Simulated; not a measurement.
Results at the PBE0-D4/def2-TZVP geometry: HOMO–LUMO gap (PBE/def2-TZVPP) 3.46 eV; LUMO energy (B3LYP/def2-TZVPP) -1.47 eV; HOMO–LUMO gap (PBE0/def2-TZVPP) 5.10 eV.

Each molecule was computed in one conformer, which needn't be the lowest.

(1) Which molecule gave them?
A. `O[SiH]1[AlH][Al]1[F]`
B. `CN[CH2][GeH3]`
C. `C#[C][Al]([NH2])[NH2]`
D. `BC(=C)C[SiH3]`

## Answers

(1) A. The others give `C#[C][Al]([NH2])[NH2]`: 4.61, -0.36, 6.87; `BC(=C)C[SiH3]`: 3.60, -2.25, 5.58; `CN[CH2][GeH3]`: 5.10, 0.48, 7.31.

B3LYP here is the variant with VWN-RPA as its local correlation; programs differ in this.

Wall-clock times of runs on species here: PBE0-D4/def2-TZVP vibrational analysis (3 runs), 3.1 to 3.5 min each. They ran on 2 to 4 threads of Arm Neoverse V1 or Intel Xeon 6975P-C. Shared hosts; development build.
